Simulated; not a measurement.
Values are calculated unless marked as measured or tabulated.
Ba II, configuration [Xe] 6s1 (the NIST ground configuration).

Code: a radial shooting solver on a logarithmic mesh with Libxc functionals. Model: scalar-relativistic Kohn-Sham, PBE, spin-polarised, spherical densities, finite nucleus; open shells are filled with parallel spins first (spin-orbit coupling, left out, can overturn this in heavy ions); Fermi nuclear charge, rms radius 4.8378 fm.

Energy parts (hartree):
part                       energy
total                  -8135.0397
kinetic                 8587.2071
electron-nucleus      -19672.1998
Hartree                 3147.2839
exchange-correlation    -197.3309

Orbitals (lengths in bohr, moments of r in powers of bohr; <r^-3> diverges for s and p1/2; r(90%) holds 90 % of the orbital's charge):
orbital  occ.  eigenvalue (hartree)  r(90%)      <r^2>  <r^-3>
1s up       1             -1369.363  0.0461  0.0008885       -
1s down     1             -1369.363  0.0461  0.0008885       -
2s up       1             -216.6232   0.170    0.01421       -
2s down     1             -216.6230   0.170    0.01421       -
2p up       3             -194.2795   0.157    0.01129    7025
2p down     3             -194.2793   0.157    0.01129    7025
3s up       1             -45.89203   0.429    0.09739       -
3s down     1             -45.89175   0.429    0.09739       -
3p up       3             -38.72783   0.435    0.09745    1381
3p down     3             -38.72754   0.435    0.09745    1381
3d up       5             -28.32074   0.417    0.08388   189.9
3d down     5             -28.32048   0.417    0.08388   189.9
4s up       1              -9.17226   0.969     0.5124       -
4s down     1              -9.17169   0.968     0.5124       -
4p up       3              -6.86136    1.04     0.5822   288.6
4p down     3              -6.86072    1.04     0.5821   288.7
4d up       5              -3.50548    1.21     0.7442   31.89
4d down     5              -3.50460    1.21     0.7440   31.89
5s up       1              -1.44615    2.36      3.016       -
5s down     1              -1.44313    2.35      3.005       -
5p up       3              -0.89675    2.80      4.164   38.89
5p down     3              -0.89171    2.78      4.117   39.24
6s up       1              -0.28905    6.19      20.75       -
5d up       0              -0.26695    4.87      11.49   1.863
5d down     0              -0.24941    4.62      10.50   2.037
6p up       0              -0.19189    7.72      32.07   4.425

The highest occupied level is 6s up at -7.866 eV. The spin density at the nucleus is 16.62 e/bohr^3 (1s 0.07, 2s 0.02, 3s 0.00, 4s 0.00, 5s -0.31, 6s 16.85). Summed over all electrons, <r^2> = 65.29 bohr^2, which gives a Langevin (diamagnetic) susceptibility term of -51.7 x 10^-6 cm^3/mol. The density falls to 0.001 e/bohr^3 at r = 4.72 bohr.

Cost: the run behind this took 4.1 s on one thread (processor not recorded).
